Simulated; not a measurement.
Cost and result for the atomization energy of CH6N2Sn (10 atoms, 9 bonds).

```xyz
10

N    -0.941    0.098    1.450
C    -0.909   -0.612    0.323
N    -0.035   -0.428   -0.598
Sn    1.644    1.132   -0.516
H    -0.241    0.816    1.595
H    -1.634   -0.077    2.152
H    -1.686   -1.373    0.231
H    -0.136   -1.040   -1.394
H     2.748   -0.126   -1.087
H     1.191    1.609   -2.157
```

Charge 0, multiplicity 1. Correlated methods include outer-core shells of Sn, which these sets cover unevenly. Sn: def2 effective core potential. The bonds changed during the relaxation, so this is another structure than the one it started from. All single points use the PBE0-D4/def2-TZVP geometry. It is one conformer, not always the lowest. Program: an electronic-structure code. All runs use 4 threads of a server CPU on a shared host. Times are those of one run each, without the atoms' runs, and a repeat can differ threefold. Electronic energies, without spin–orbit coupling; frozen cores. CCSD(T)/CBS adds CCSD(T) − MP2 in def2-TZVPP to the MP2 limit, and its time is that of the two runs behind it. T1 = 0.016. With those shells the extrapolation isn't a true limit. B3LYP takes the VWN-RPA correlation (the form of Gaussian; ORCA's B3LYP/G).

CCSD(T)/CBS is a level of theory with its own doubt, some kJ/mol a heavy atom from the limit and from the frozen cores, so smaller differences don't rank the functionals.

| level | functions | wall time | atomization (kcal/mol) | difference from CCSD(T)/CBS | per bond |
| --- | --- | --- | --- | --- | --- |
| LDA (SPW92)/def2-TZVPP | 227 | 1.2 s | 913.4 | 131.6 | 14.6 |
| revPBE-D4/def2-TZVPP | 227 | 2 s | 782.9 | 1.1 | 0.1 |
| CAM-B3LYP-D4/def2-TZVPP | 227 | 2.9 s | 789.9 | 8.1 | 0.9 |
| B3LYP-D4/def2-TZVPP (with forces) | 227 | 3.6 s | 789.1 | 7.3 | 0.8 |
| r2SCANh-D4/def2-TZVPP | 227 | 4.3 s | 772.1 | -9.7 | -1.1 |
| B2PLYP/def2-TZVPP | 227 | 5.5 s | 773.6 | -8.2 | -0.9 |
| CCSD(T)/def2-SVP | 98 | 6 s | 725.5 | -56.3 | -6.2 |
| ωB97X-V/def2-TZVPP | 227 | 7 s | 786.7 | 4.9 | 0.5 |
| B97M-V/def2-TZVPP | 227 | 9 s | 787.5 | 5.7 | 0.6 |
| ωB97M-V/def2-TZVPP (with forces) | 227 | 10 s | 784.9 | 3.1 | 0.3 |
| MP2/def2-QZVPP | 433 | 18 s | 774.2 | -7.6 | -0.8 |
| CCSD(T)/def2-TZVPP | 227 | 2.4 min | 755.6 | -26.2 | -2.9 |
| CCSD(T)/CBS(def2) | – | 2.7 min | 781.8 | 0.0 | 0.0 |

From PBE to PBE0 (25 % exact exchange), in def2-TZVPP and without D4, the atomization energy moves by −21.8 kcal/mol: exact exchange takes away binding that semilocal exchange gives to molecules. At CCSD(T), def2-SVP lies −56.2 kcal/mol from the extrapolated value and def2-TZVPP −26.1 kcal/mol: correlation converges slowly with the basis, and small sets miss more of it in the bonded molecule than in its fragments. In def2-TZVPP, CCSD(T) changes the Hartree–Fock value by +240.8 kcal/mol (the triples alone add +14.6 kcal/mol) and MP2 changes it by +243.9 kcal/mol; breaking electron pairs costs correlation energy, which Hartree–Fock lacks.

Spin–orbit coupling would lower the free Sn atoms strongly, and the atomization energy with them, by more than many differences here. For some Ge, Se and Sn compounds the MP2-based and the directly extrapolated limit differ by 10 to 25 kJ/mol.
